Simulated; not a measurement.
A geometry optimisation was started from the structure below. Al3Si2, start arrangement: trigonal bipyramid, atoms in the order Si-Al-Al-Si-Al.

```xyz
5

Si     1.3965     0.0000     0.0000
Al    -0.6982     1.2094     0.0000
Al    -0.6982    -1.2094     0.0000
Si     0.0000     0.0000     1.9834
Al     0.0000     0.0000    -1.9834
```
Charge 0, spin multiplicity 2.

Calculation: B3LYP (VWN5)-D3(BJ)/def2-TZVP, unrestricted.

After 15 energy evaluations the energy has fallen by 29.2 kcal/mol and the atoms rearrange to a network that is three-dimensional, 5 bonds (1 Al with 1 neighbour, 2 Al with 2 neighbours, 1 Si with 2 neighbours, 1 Si with 3 neighbours). Against the start: No longer counted as bonds: Si1–Al2 (2.42 → 3.13 Å), Si1–Al3 (2.42 → 3.13 Å), Al2–Al5 (2.43 → 3.29 Å), Al3–Al5 (2.43 → 3.29 Å). The end point (Cs): saddle of order 2, 162i, 114i cm⁻¹. The lowest imaginary mode moves mainly Al2, Al3, Si1. The symmetry of the start probably held the run here.
Pushed off the saddle, the structure relaxes by a further 13.3 kcal/mol and now the atoms rearrange to a network that is three-dimensional, 5 bonds (1 Al with 1 neighbour, 2 Al with 2 neighbours, 1 Si with 2 neighbours, 1 Si with 3 neighbours). No longer counted as bonds: Al2–Al3 (2.64 → 3.23 Å). Newly counted as bonds: Al3–Al5 (3.29 → 2.67 Å). The end point (C1): minimum.

Final geometry:
```xyz
5

Si     1.7634     0.1190     0.0213
Al    -1.8378     1.6157     1.4589
Al    -1.1083    -0.6258    -0.7421
Si     0.0488    -0.0301     1.3910
Al     1.1340    -1.0730    -2.1291
```

Another start of this set ends 7.63 kcal/mol lower at this level (planar, 6 bonds (1 Al with 1 neighbour, 2 Al with 2 neighbours, 1 Si with 3 neighbours, 1 Si with 4 neighbours); Cs). At the end point <S²> = 0.76. The multiplicity was held at 2; other spin states were not compared, and one may lie lower. Bonds are judged by distance (1.2 times the sum of covalent radii, 1.32 for bridging hydrogen, 1.5 where pieces are held stiffly; atoms across a flat four-ring of two O, N, S or halogen bridges, and doubly bridged s-block atoms, are not joined).
